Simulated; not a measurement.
Values are calculated unless marked as measured or tabulated.
Species: Ag+. Configuration: [Kr] 4d10. Code: a radial shooting solver on a logarithmic mesh with Libxc functionals. Model: scalar-relativistic Kohn-Sham, AM05, spin-polarised, spherical densities, point nucleus.

Normalised radial functions P(r) = r R(r), r in bohr:

| r | 3d | 4p | 4d |
|---|---|---|---|
| 0.003128 | 0.0001 | 0.0058 | 0.0000 |
| 0.003583 | 0.0002 | 0.0073 | 0.0000 |
| 0.004072 | 0.0002 | 0.0092 | 0.0001 |
| 0.004666 | 0.0003 | 0.0117 | 0.0001 |
| 0.005345 | 0.0005 | 0.0149 | 0.0002 |
| 0.006124 | 0.0007 | 0.0189 | 0.0002 |
| 0.00696 | 0.0010 | 0.0236 | 0.0003 |
| 0.007975 | 0.0014 | 0.0299 | 0.0005 |
| 0.009136 | 0.0021 | 0.0377 | 0.0007 |
| 0.01047 | 0.0030 | 0.0473 | 0.0010 |
| 0.0119 | 0.0043 | 0.0584 | 0.0014 |
| 0.01363 | 0.0062 | 0.0728 | 0.0020 |
| 0.01562 | 0.0090 | 0.0902 | 0.0030 |
| 0.01789 | 0.0130 | 0.1110 | 0.0043 |
| 0.02033 | 0.0183 | 0.1340 | 0.0060 |
| 0.0233 | 0.0261 | 0.1622 | 0.0086 |
| 0.02669 | 0.0372 | 0.1944 | 0.0122 |
| 0.03058 | 0.0525 | 0.2300 | 0.0172 |
| 0.03475 | 0.0721 | 0.2658 | 0.0236 |
| 0.03982 | 0.1003 | 0.3049 | 0.0329 |
| 0.04562 | 0.1382 | 0.3425 | 0.0452 |
| 0.05226 | 0.1883 | 0.3751 | 0.0615 |
| 0.0594 | 0.2492 | 0.3971 | 0.0813 |
| 0.06805 | 0.3312 | 0.4061 | 0.1077 |
| 0.07796 | 0.4336 | 0.3941 | 0.1405 |
| 0.08932 | 0.5579 | 0.3551 | 0.1798 |
| 0.1015 | 0.6952 | 0.2893 | 0.2226 |
| 0.1163 | 0.8604 | 0.1862 | 0.2730 |
| 0.1333 | 1.0402 | 0.0509 | 0.3257 |
| 0.1527 | 1.2255 | -0.1091 | 0.3767 |
| 0.1735 | 1.3934 | -0.2694 | 0.4178 |
| 0.1988 | 1.5493 | -0.4298 | 0.4470 |
| 0.2278 | 1.6646 | -0.5549 | 0.4532 |
| 0.2609 | 1.7227 | -0.6175 | 0.4281 |
| 0.2966 | 1.7141 | -0.5989 | 0.3702 |
| 0.3398 | 1.6330 | -0.4843 | 0.2687 |
| 0.3893 | 1.4820 | -0.2742 | 0.1273 |
| 0.446 | 1.2750 | 0.0121 | -0.0471 |
| 0.5069 | 1.0488 | 0.3185 | -0.2303 |
| 0.5807 | 0.8005 | 0.6388 | -0.4286 |
| 0.6653 | 0.5692 | 0.9061 | -0.6114 |
| 0.7622 | 0.3739 | 1.0805 | -0.7593 |
| 0.8663 | 0.2323 | 1.1408 | -0.8535 |
| 0.9925 | 0.1275 | 1.0975 | -0.8993 |
| 1.137 | 0.0628 | 0.9666 | -0.8908 |
| 1.303 | 0.0275 | 0.7840 | -0.8367 |
| 1.481 | 0.0112 | 0.5984 | -0.7556 |
| 1.696 | 0.0037 | 0.4152 | -0.6500 |
| 1.944 | 0.0011 | 0.2649 | -0.5361 |
| 2.227 | 0.0002 | 0.1544 | -0.4238 |
| 2.531 | 0.0001 | 0.0849 | -0.3259 |
| 2.899 | 0.0000 | 0.0404 | -0.2349 |
| 3.322 | 0.0000 | 0.0170 | -0.1603 |
| 3.806 | 0.0000 | 0.0062 | -0.1027 |
| 4.325 | 0.0000 | 0.0021 | -0.0632 |
| 4.955 | 0.0000 | 0.0006 | -0.0349 |

3d: eigenvalue -366.63 eV, 0 radial nodes, <r> = 0.346 bohr, 90 % of the charge inside 0.548 bohr. 4p: eigenvalue -66.701 eV, 2 radial nodes at r = 0.139, 0.444 bohr, <r> = 1.00 bohr, 90 % of the charge inside 1.49 bohr. 4d: eigenvalue -15.624 eV, 1 radial node at r = 0.431 bohr, <r> = 1.39 bohr, 90 % of the charge inside 2.23 bohr.

Timing: the calculation behind this took 0.28 s of wall time on one thread (processor not recorded).
